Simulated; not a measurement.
Cm2+, 94 electrons, occupied as [Rn] 5f8. Calculated with a radial shooting solver on a logarithmic mesh with Libxc functionals: Dirac Kohn-Sham, B86b exchange with PBE correlation, spin-unpolarised, spherical densities, finite nucleus; open shells fill j = l - 1/2 first; Fermi nuclear charge, rms radius 5.8153 fm.

Unscreened Slater integrals over Kohn-Sham orbitals (hartree). Large and small components are both included.

\begin{tabular}{lr}
integral & value \\ \hline
F0(5f7/2,5f7/2) & 0.70542 \\
F2(5f7/2,5f7/2) & 0.34171 \\
F4(5f7/2,5f7/2) & 0.22028 \\
F6(5f7/2,5f7/2) & 0.16073 \\
F0(5f7/2,5f5/2) & 0.71730 \\
F2(5f7/2,5f5/2) & 0.34810 \\
F4(5f7/2,5f5/2) & 0.22464 \\
G2(5f7/2,5f5/2) & 0.34763 \\
G4(5f7/2,5f5/2) & 0.22440 \\
G6(5f7/2,5f5/2) & 0.16384 \\
F0(5f7/2,6p3/2) & 0.56736 \\
F2(5f7/2,6p3/2) & 0.24960 \\
G2(5f7/2,6p3/2) & 0.17011 \\
G4(5f7/2,6p3/2) & 0.12367 \\
F0(5f7/2,6p1/2) & 0.63070 \\
G4(5f7/2,6p1/2) & 0.16301 \\
F0(5f5/2,5f5/2) & 0.72971 \\
F2(5f5/2,5f5/2) & 0.35510 \\
F4(5f5/2,5f5/2) & 0.22948 \\
F0(5f5/2,6p3/2) & 0.57305 \\
F2(5f5/2,6p3/2) & 0.24806 \\
G2(5f5/2,6p3/2) & 0.16368 \\
G4(5f5/2,6p3/2) & 0.11983 \\
F0(5f5/2,6p1/2) & 0.63853 \\
G2(5f5/2,6p1/2) & 0.22393 \\
F0(6p3/2,6p3/2) & 0.50666 \\
F2(6p3/2,6p3/2) & 0.27657 \\
F0(6p3/2,6p1/2) & 0.54263 \\
G2(6p3/2,6p1/2) & 0.27527 \\
F0(6p1/2,6p1/2) & 0.59135 \\
\end{tabular}

The calculation behind this needed 0.2 s of wall time on one thread (processor not recorded).
